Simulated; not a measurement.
All-electron atom: the thorium ion Th62+ in [Ar] 3d10.

Calculated with a radial shooting solver on a logarithmic mesh with Libxc functionals: scalar-relativistic Kohn-Sham, SCAN, spin-polarised, spherical densities, finite nucleus; meta-GGA in the generalised Kohn-Sham scheme; Fermi nuclear charge, rms radius 5.7848 fm.

Energy parts (hartree):
part                       energy
total                 -23093.6106
kinetic                27349.4024
electron-nucleus      -53657.8626
Hartree                 3522.2673
exchange-correlation    -307.4176

Orbitals (lengths in bohr, moments of r in powers of bohr):
[
 {"orbital": "1s", "occ.": "2", "eigenvalue (hartree)": "-4186.696", "<r^2>": "0.0002785"},
 {"orbital": "2s", "occ.": "2", "eigenvalue (hartree)": "-891.0080", "<r^2>": "0.004149"},
 {"orbital": "2p", "occ.": "6", "eigenvalue (hartree)": "-768.9390", "<r^2>": "0.003662"},
 {"orbital": "3s", "occ.": "2", "eigenvalue (hartree)": "-320.8400", "<r^2>": "0.02558"},
 {"orbital": "3p", "occ.": "6", "eigenvalue (hartree)": "-286.1123", "<r^2>": "0.02679"},
 {"orbital": "3d", "occ.": "10", "eigenvalue (hartree)": "-256.3934", "<r^2>": "0.02191"}
]

The highest occupied level is 3d at -6976.8 eV. For comparison, the ionisation energy in NIST's Atomic Spectra Database is 6972 eV (theoretical). In exact Kohn-Sham theory the highest level is minus the ionisation energy, but local and semilocal functionals leave it too shallow, through self-interaction and a potential that decays too fast; potentials with the right tail come closer. Summed over all electrons, <r^2> = 0.4618 bohr^2, which gives a Langevin (diamagnetic) susceptibility term of -0.366 x 10^-6 cm^3/mol. The density falls to 0.001 e/bohr^3 at r = 0.52 bohr. The electron density at the nucleus is 5.68e+06 e/bohr^3 (large components only).

Beside tabulated values, note that scalar-relativistic runs lack spin-orbit coupling.

Time and hardware: the calculation behind this took 0.18 s of wall time on one thread (processor not recorded).
